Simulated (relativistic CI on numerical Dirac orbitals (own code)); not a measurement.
## Radial parameters of Cf XCII

Calculated at this level of theory: Dirac-Coulomb-Breit CI, KLI orbitals optimised for each configuration, model QED (radiative potential, 1s self-energy scaled to tabulated hydrogen-like ionisation energies), unscaled Slater integrals (own radial code, finite nucleus).

Slater integrals F^k, G^k are unscaled and averaged over j, outside the closed core 1s2; ζ comes from projecting the Hamiltonian with its Breit term on Σ l·s of the shell.

- 2s²2p³: F^2(2p,2p) = 1.9457e+06, ζ(2p) = 2.9558e+07 cm⁻¹; <r>(2p) = 0.04679, <r^2>(2p) = 0.002718 (bohr units).
- 2s2p⁴: F^2(2p,2p) = 1.9448e+06, G^1(2s,2p) = 2.1886e+06, ζ(2p) = 2.9538e+07 cm⁻¹; <r>(2s) = 0.04995, <r^2>(2s) = 0.003022, <r>(2p) = 0.04681, <r^2>(2p) = 0.002721 (bohr units).
- 2p⁵: ζ(2p) = 2.9518e+07 cm⁻¹; <r>(2p) = 0.04685, <r^2>(2p) = 0.002726 (bohr units).

Averages of the first 10 configurations, taken without configuration mixing, which lowers the lowest level and can move excited configurations by several eV; other configurations of the list can lie among them:

| Configuration | Parity | States | Average energy above the lowest level (eV) |
| --- | --- | --- | --- |
| 2s²2p³ | odd | 20 | 5473.7 |
| 2s2p⁴ | even | 30 | 9725.0 |
| 2p⁵ | odd | 6 | 14068.4 |
| 2s²2p²3s | even | 30 | 22495.5 |
| 2s²2p²3p | odd | 90 | 23744.0 |
| 2p⁴3s | even | 30 | 31010.2 |
| 2s²2p²3d | even | 150 | 24634.0 |
| 2p⁴3p | odd | 90 | 32237.3 |
| 2p⁴3d | even | 150 | 33128.9 |
| 2s2p³3s | odd | 80 | 26706.6 |

The calculation behind this took 0.91 s of wall time on one thread (processor not recorded).
